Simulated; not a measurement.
Cs, configuration [Xe] 6s1.

All-electron calculation, scalar-relativistic Kohn-Sham, PBE, spin-polarised, spherical densities, finite nucleus; open shells are filled with parallel spins first (spin-orbit coupling, left out, can overturn this in heavy ions); Fermi nuclear charge, rms radius 4.8041 fm. Program: a radial shooting solver on a logarithmic mesh with Libxc functionals.

Energy parts (eV):
total: -211885.23
kinetic: 223227.60
electron-nucleus: -512734.66
Hartree: 82846.19
exchange-correlation: -5224.36

Orbitals (lengths in bohr, moments of r in powers of bohr; r(max) is where P^2 peaks):
| orbital | occ. | eigenvalue (eV) | <1/r> | r(max) |
|---|---|---|---|---|
| 1s up | 1 | -35796.73 | 59.39 | 0.01678 |
| 1s down | 1 | -35796.72 | 59.39 | 0.01678 |
| 2s up | 1 | -5615.148 | 13.64 | 0.09488 |
| 2s down | 1 | -5615.146 | 13.64 | 0.09488 |
| 2p up | 3 | -5037.258 | 13.00 | 0.07619 |
| 2p down | 3 | -5037.256 | 13.00 | 0.07619 |
| 3s up | 1 | -1167.324 | 4.917 | 0.2725 |
| 3s down | 1 | -1167.321 | 4.917 | 0.2725 |
| 3p up | 3 | -981.3298 | 4.668 | 0.2666 |
| 3p down | 3 | -981.3264 | 4.668 | 0.2666 |
| 3d up | 5 | -708.2872 | 4.423 | 0.2204 |
| 3d down | 5 | -708.2841 | 4.423 | 0.2204 |
| 4s up | 1 | -220.2298 | 2.017 | 0.6426 |
| 4s down | 1 | -220.2229 | 2.017 | 0.6426 |
| 4p up | 3 | -160.7678 | 1.854 | 0.6730 |
| 4p down | 3 | -160.7599 | 1.854 | 0.6730 |
| 4d up | 5 | -74.2068 | 1.583 | 0.7208 |
| 4d down | 5 | -74.1953 | 1.584 | 0.7207 |
| 5s up | 1 | -26.7027 | 0.7533 | 1.545 |
| 5s down | 1 | -26.6600 | 0.7541 | 1.545 |
| 5p up | 3 | -13.5134 | 0.6207 | 1.781 |
| 5p down | 3 | -13.4270 | 0.6233 | 1.780 |
| 5d up | 0 | -0.5192 | 0.2313 | 3.649 |
| 6s up | 1 | -2.2675 | 0.2216 | 4.806 |
| 6p up | 0 | -0.8680 | 0.1560 | 6.454 |

The highest occupied level is 6s up at -2.267 eV. The density falls to 0.001 e/bohr^3 at r = 4.75 bohr. Summed over all electrons, <r^2> = 87.40 bohr^2, which gives a Langevin (diamagnetic) susceptibility term of -69.2 x 10^-6 cm^3/mol. The electron density at the nucleus is 3.065e+05 e/bohr^3 (large components only). Spin moment in Bohr magnetons: 1. For comparison, the ionisation energy in NIST's Atomic Spectra Database is 3.894 eV (measured). In exact Kohn-Sham theory the highest level is minus the ionisation energy, but local and semilocal functionals leave it too shallow, through self-interaction and a potential that decays too fast; potentials with the right tail come closer. The spin density at the nucleus is 7.602 e/bohr^3 (1s 0.034, 2s 0.009, 3s -0.001, 4s -0.004, 5s -0.213, 6s 7.777).

Time and hardware: the run behind this took 0.26 s on one thread (processor not recorded).
